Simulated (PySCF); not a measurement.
Compound: cis-Pd(CN)2(PF3)2, C2F6N2P2Pd (singlet state).
Bonds: Pd1–C2, Pd1–C4, Pd1–P6, Pd1–P10, C2–N3, C4–N5, P6–F7, P6–F8, P6–F9, P10–F11, P10–F12, P10–F13.

Computed by this run: PBE0-D3(BJ)/def2-SVP geometry optimisation, gas phase, def2 core potentials past Kr in PySCF 2.14.0; density fitting, grid level 1; the optimiser is geomeTRIC in internal coordinates, started from a GFN2-xTB structure with every atom displaced at random (about 0.03 Å).

At the end of the run (lengths in Å): Pd1–C2 1.969, Pd1–C4 1.971, Pd1–P10 2.269, Pd1–P6 2.265, C2–N3 1.162, P6–F9 1.564, C4–N5 1.162, Pd1–P6–F7 117.6°, Pd1–P10–F12 116.5°, P6–Pd1–P10 100.1°, C2–Pd1–P10 88.5°, C2–Pd1–P10–F11 -1°.

**Question.** These geometries were met on the way; a selection of coordinates is given. Order them by energy above the end point, lowest first.
A. Pd1–C2 1.935, Pd1–C4 1.987, Pd1–P10 2.247, Pd1–P6 2.324, C2–N3 1.155, P6–F9 1.559, C4–N5 1.160, Pd1–P6–F7 135.3°, Pd1–P10–F12 97.2°, P6–Pd1–P10 94.6°, C2–Pd1–P10 89.8°, C2–Pd1–P10–F11 -6°
B. Pd1–C2 1.968, Pd1–C4 1.949, Pd1–P10 2.290, Pd1–P6 2.300, C2–N3 1.170, P6–F9 1.577, C4–N5 1.167, Pd1–P6–F7 126.9°, Pd1–P10–F12 106.1°, P6–Pd1–P10 97.0°, C2–Pd1–P10 88.1°, C2–Pd1–P10–F11 2°
C. Pd1–C2 1.969, Pd1–C4 1.968, Pd1–P10 2.269, Pd1–P6 2.255, C2–N3 1.159, P6–F9 1.561, C4–N5 1.161, Pd1–P6–F7 117.4°, Pd1–P10–F12 116.1°, P6–Pd1–P10 100.6°, C2–Pd1–P10 89.0°, C2–Pd1–P10–F11 0°
D. Pd1–C2 1.887, Pd1–C4 2.046, Pd1–P10 2.201, Pd1–P6 2.332, C2–N3 1.103, P6–F9 1.514, C4–N5 1.134, Pd1–P6–F7 141.8°, Pd1–P10–F12 94.9°, P6–Pd1–P10 87.5°, C2–Pd1–P10 99.6°, C2–Pd1–P10–F11 -13°
E. Pd1–C2 1.971, Pd1–C4 1.966, Pd1–P10 2.299, Pd1–P6 2.268, C2–N3 1.164, P6–F9 1.573, C4–N5 1.163, Pd1–P6–F7 121.5°, Pd1–P10–F12 111.3°, P6–Pd1–P10 100.0°, C2–Pd1–P10 86.9°, C2–Pd1–P10–F11 2°

**Answer.** C (0.018 eV), E (0.069 eV), B (0.200 eV), A (0.480 eV), D (1.629 eV).

```json
{"step": "7", "E above end (eV)": "0.018", "rms distance from the end, all atoms (Å)": "0.098", "largest force (eV/Å)": "0.311", "rms shift of all bonds from the end (Å)": "0.004"}
{"step": "5", "E above end (eV)": "0.069", "rms distance from the end, all atoms (Å)": "0.201", "largest force (eV/Å)": "0.440", "rms shift of all bonds from the end (Å)": "0.009"}
{"step": "3", "E above end (eV)": "0.200", "rms distance from the end, all atoms (Å)": "0.285", "largest force (eV/Å)": "1.021", "rms shift of all bonds from the end (Å)": "0.015"}
{"step": "2", "E above end (eV)": "0.480", "rms distance from the end, all atoms (Å)": "0.391", "largest force (eV/Å)": "1.734", "rms shift of all bonds from the end (Å)": "0.022"}
{"step": "0", "E above end (eV)": "1.629", "rms distance from the end, all atoms (Å)": "0.516", "largest force (eV/Å)": "8.905", "rms shift of all bonds from the end (Å)": "0.050"}
```

Rows stand in the order of the answer.

Time and hardware: the PBE0-D3(BJ)/def2-SVP geometry optimisation behind this (13 atoms in its input) took 6.5 min of wall time on one thread of Intel Xeon 6975P-C, with a peak memory of 1.2 GiB. The host was shared with other jobs, which can slow a run.
